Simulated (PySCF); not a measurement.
Isomers of [C7H10NO]+ (charge +1), from PySCF, PBE0-D3(BJ)/def2-SVP geometry optimisation, gas phase. One conformer each, no zero-point energy, no frequencies.

**Question.** Which isomer lies lower at this level?
A. `[CH2:1]=[CH:2][CH2:3][c:4]1[cH:5][o:6][cH:7][n+:8]1[CH3:9]` (charge +1) with C1–C2–C3–C4 126°, C2–C3–C4–C5 109°: A = 3223, B = 1178, C = 933.7 MHz, dipole 2.83 D
B. `[CH3:1][O:2][c:3]1[cH:4][cH:5][cH:6][cH:7][n+:8]1[CH3:9]` (charge +1) with C1–O2–C3–C4 0°: A = 2626, B = 1581, C = 999.5 MHz, dipole 0.31 D

**Answer.** B. That is `COc1cccc[n+]1C`, 29.5 kcal/mol below the other.

```json
{"SMILES": "COc1cccc[n+]1C", "mapped SMILES": "[CH3:1][O:2][c:3]1[cH:4][cH:5][cH:6][cH:7][n+:8]1[CH3:9]", "E (Eh)": "-401.76524", "relative (kcal/mol)": "0.0", "relative (kJ/mol)": "0.0", "dipole about centre of mass (D)": "0.31"}
{"SMILES": "C=CCc1coc[n+]1C", "mapped SMILES": "[CH2:1]=[CH:2][CH2:3][c:4]1[cH:5][o:6][cH:7][n+:8]1[CH3:9]", "E (Eh)": "-401.71825", "relative (kcal/mol)": "29.5", "relative (kJ/mol)": "123.4", "dipole about centre of mass (D)": "2.83"}
```

Two timed runs behind this (PBE0-D3(BJ)/def2-SVP geometry optimisation; inputs of 19 atoms) needed 1.7 min of wall time each, on one thread of Arm Neoverse V1 or Intel Xeon Platinum 8581C. The hosts were shared, so the times are rough.
